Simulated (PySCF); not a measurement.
# Two-component Hartree-Fock for Ra(42+) (radium, charge +42)

Start: [Kr] 4d10. Calculated with PySCF 2.14 in an even-tempered Gaussian basis (16 s from 5.3 bohr⁻², ratio 2.8; 14 p from 6.9 bohr⁻², ratio 2.8; 9 d from 6.9 bohr⁻², ratio 2.8; 3 f from 31 bohr⁻², ratio 3): generalised Hartree-Fock with the X2C-1e Hamiltonian and a Gaussian nucleus; one run each with spin-orbit coupling (SO) switched off, then screened by Boettger's factors.

| spinor shell | electrons | ε, spin-free (eV) | ε, screened SO (eV) | weight of nominal j (screened SO) | rms radius, screened SO (bohr) |
| --- | --- | --- | --- | --- | --- |
| 1s1/2 | 2 | -106372.7 | -106314.2 | 1.000 | 0.0163 |
| 2s1/2 | 2 | -21217.5 | -21199.3 | 1.000 | 0.0662 |
| 2p1/2 | 2 | -18204.6 | -20455.3 | 1.000 | 0.0556 |
| 2p3/2 | 4 | -18204.6 | -17377.8 | 1.000 | 0.0647 |
| 3s1/2 | 2 | -6700.1 | -6694.4 | 1.000 | 0.168 |
| 3p1/2 | 2 | -5838.2 | -6361.1 | 1.000 | 0.159 |
| 3d3/2 | 4 | -5027.2 | -5114.9 | 1.000 | 0.154 |
| 3d5/2 | 6 | -5027.2 | -4965.6 | 1.000 | 0.158 |
| 4s1/2 | 2 | -2865.3 | -2863.6 | 1.000 | 0.346 |
| 4p1/2 | 2 | -2549.3 | -2711.5 | 1.000 | 0.346 |
| 4p3/2 | 4 | -2549.3 | -2487.0 | 1.000 | 0.379 |
| 4d3/2 | 4 | -2226.8 | -2253.2 | 1.000 | 0.364 |
| 4d5/2 | 6 | -2226.8 | -2208.3 | 1.000 | 0.373 |

(1) Where does 3p3/2 lie, and what is the 3p spin-orbit splitting (screened SO)?

```json
{"quantity": "E (hartree)", "spin-free": "-23864.53792", "screened SO": "-23926.28225"}
{"quantity": "M_J", "spin-free": "0", "screened SO": "0"}
{"quantity": "⟨J²⟩", "spin-free": "0.000", "screened SO": "0.000"}
{"quantity": "⟨L²⟩", "spin-free": "0.000", "screened SO": "0.188"}
{"quantity": "⟨S²⟩", "spin-free": "0.000", "screened SO": "0.188"}
```

Breit and QED terms are absent; they matter most for the inner s and p1/2 levels.

Densities and radii are taken from the X2C orbitals without a picture-change correction, which distorts them close to the nucleus.

Without spin-orbit coupling the j labels of p, d and f shells carry no meaning; the spin-free column gives the mean over the occupied spinors of each nl shell.

## Answers

(1) At -5641.0 eV, 720.05 eV above 3p1/2.
